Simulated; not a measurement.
Reactions of C$_{2}$H$_{2}$O$_{2}$ (`O=CC=O`).

Calculated with an electronic-structure code (gas phase, PBE0-D4/def2-TZVP geometries, no zero-point term in ΔE). CBS: MP2 limit from def2 TZ/QZ plus the TZ coupled-cluster correction, frozen cores. Small cases extrapolate CCSD(T) itself. DFT in def2-TZVPP. One conformer a species, not always the lowest.

| reaction | r2SCAN-D4 (kJ/mol) | ωB97M-V (kJ/mol) | MP2/CBS(def2) (kJ/mol) | CCSD(T)/CBS(def2) (kJ/mol) |
| --- | --- | --- | --- | --- |
| `O=CC=O` + `[OH][AlH][SiH3]` → `O=[CH][Al]([OH])[SiH3]` + `C=O` | 17 | 13 | 13 | 12 |
| `O=CC=O` + `C#CO` → `C#COC=O` + `C=O` | -22 | -16 | -17 | -14 |
| `O=CC=O` + `N#CO` → `N#COC=O` + `C=O` | -10 | -5 | -5 | -2 |
| `O=CC=O` + `C[SiH](O)Cl` → `O=CC[SiH](O)Cl` + `C=O` | 7 | 7 | 5 | 7 |

Largest T1 diagnostic: 0.017, for `N#COC=O`.

Extrapolated directly: `O=CC=O` + `C#CO` → `C#COC=O` + `C=O`.

Wall-clock times of runs on species here: PBE0-D4/def2-TZVP vibrational analysis (8 runs), 4 s to 2.5 min each. They ran on 2 to 4 threads of various AMD EPYC, Arm Neoverse and Intel Xeon processors (where recorded). Some shared hosts; development build.
